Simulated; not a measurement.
Input (r2SCAN/def2-TZVPD):

Input:
```yaml
crystal:
  periodic: [false, false, false]
  atoms:
    - {symbol: N, position_ang: [0.67821943, 0.21322225, 0.19325834]}
    - {symbol: C, position_ang: [-0.46105180, -0.14494793, -0.13137652]}
    - {symbol: H, position_ang: [-0.64365366, -1.11460559, -0.61374944]}
    - {symbol: H, position_ang: [-1.33757157, 0.49173741, 0.04920014]}
basis:
  gaussian:
    orbitals: def2-TZVPD
hamiltonian:
  xc: {name: r2SCAN}
total_charge: 1
```

End of the output:

```
WARN dft: RAYON_NUM_THREADS=1 ignored (pool sized by the plan → 1); use --threads N
Functional definition: r2SCAN
integrals: 0.01 GiB planned
455 factors; their error is unknown
mean field: 0.19 GiB planned
mean field evaluation 1: about -2541.0179 eV, gradient 4.8e1 eV
mean field evaluation 2: about -2539.8287 eV, gradient 5.0e1 eV
mean field evaluation 4: about -2546.1129 eV, gradient 2.5e0 eV
mean field evaluation 8: about -2546.1180 eV, gradient 5.9e-2 eV
mean field -2546.11796455 eV, -93.5681093765 hartree, gradient 5.6e-6 eV, S^2 0.000000; 0 other end points of the search recorded, 0 dependent functions left out
reference -2546.11797188 eV, -93.5681096460 hartree; 7, 7 occupied and 85, 85 virtual orbitals, 455 factors
Total energy: -2546.11797188 eV, -93.5681096460 hartree
```
